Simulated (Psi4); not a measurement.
C3H7O2 (SMILES COCC[O]), doublet, at a GFN2-xTB geometry.

The Psi4 input:
```
memory 2 GB

molecule mol {
0 2
  C     1.990232    0.404673    0.012285
  O     1.123079   -0.622638   -0.398457
  C    -0.167688   -0.238057   -0.674889
  C    -1.053511   -0.054876    0.661831
  O    -2.241623    0.370929    0.357930
  H     2.004153    1.227319   -0.710778
  H     1.693747    0.801510    0.991523
  H     2.981302   -0.037507    0.091200
  H    -0.641156   -1.045567   -1.234945
  H    -0.231553    0.705857   -1.227818
  H    -1.015250   -1.018851    1.206866
  H    -0.457099    0.710468    1.212802
}

set basis 6-31g
set reference uks

energy('pbe0')
print_variables()
```

What dipole moment does Psi4 with PBE0/6-31G give?

2.86 D

Predict the nuclear repulsion energy from PBE0/6-31G.

182.7122 Eh

Give the total energy at the level PBE0/6-31G.

-268.482521 Ha

Give the number of basis functions at the level PBE0/6-31G.

59

What is the computed <S^2> (PBE0/6-31G)?

0.755

These values belong to the state on which the SCF converged, which isn't shown to be the lowest.

Roughly what does it cost on one core?

around 14 core-seconds (rough).
